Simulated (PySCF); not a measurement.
C₆H₁₃, doublet, at a GFN2-xTB geometry, atoms displaced at random by about 0.08 Å a coordinate. Base run: TPSS/STO-3G, gradient (PySCF).

The PySCF input:
```python
from pyscf import gto, scf, dft

mol = gto.M(
    atom='''
C    -2.042242    0.905403    0.154924
C    -1.615835   -0.482455   -0.351382
C    -0.369862   -0.348107   -0.892051
C     0.716053   -1.103219    0.111662
C     1.953710   -0.091353    0.106123
C     1.579838    1.275938    0.743700
H    -1.649861    1.206847    1.024692
H    -2.029486    1.700287   -0.460104
H    -3.415393    0.769993    0.435171
H    -2.022318   -1.309486    0.359933
H    -2.469300   -0.870978   -1.206264
H    -0.050919   -0.105623   -1.986255
H     0.322414   -1.089713    1.128200
H     1.191846   -1.938294   -0.336528
H     2.407661    0.032101   -0.856344
H     2.894038   -0.658378    0.694501
H     0.754477    1.737453    0.150512
H     1.424052    1.015672    1.950535
H     2.485503    1.898584    0.694588
''',
    basis='sto-3g',
    charge=0,
    spin=1,
    verbose=4,
)

mf = dft.UKS(mol)
mf.xc = 'tpss'
mf.kernel()
g = mf.nuc_grad_method()
grad = g.kernel()
```

The coordinate followed is y of atom 3.

Each row names what was changed in the base input (with any setting that the change needs).

| change | dE/dx (Eh/bohr) | net force (Eh/bohr) |
|---|---|---|
| base | 0.056484 | 0.000038 |
| grids.level = 0; grid_response = off | 0.051338 | 0.008844 |
| conv_tol = 1e-4 | 0.056490 | 0.000038 |
| finite difference step (bohr) = 0.2; conv_tol = 1e-11 | 0.056461 | - |
| finite difference step (bohr) = 0.01; conv_tol = 1e-11 | 0.056483 | - |
| finite difference step (bohr) = 1e-5; conv_tol = 1e-11 | 0.056483 | - |
| finite difference step (bohr) = 1e-3; conv_tol = 1e-11 | 0.056483 | - |
| finite difference step (bohr) = 0.05; conv_tol = 1e-11 | 0.056481 | - |
| finite difference step (bohr) = 1e-4; conv_tol = 1e-11 | 0.056483 | - |
| conv_tol = 1e-6 | 0.056488 | 0.000038 |
| grids.level = 5; grid_response = off | 0.056495 | 0.000009 |
| conv_tol = 1e-11 | 0.056484 | 0.000038 |

The net force is zero for an exact gradient.

Open shells are given as the SCF converged; they aren't shown to be the lowest states, and a large step between rows can be another state.
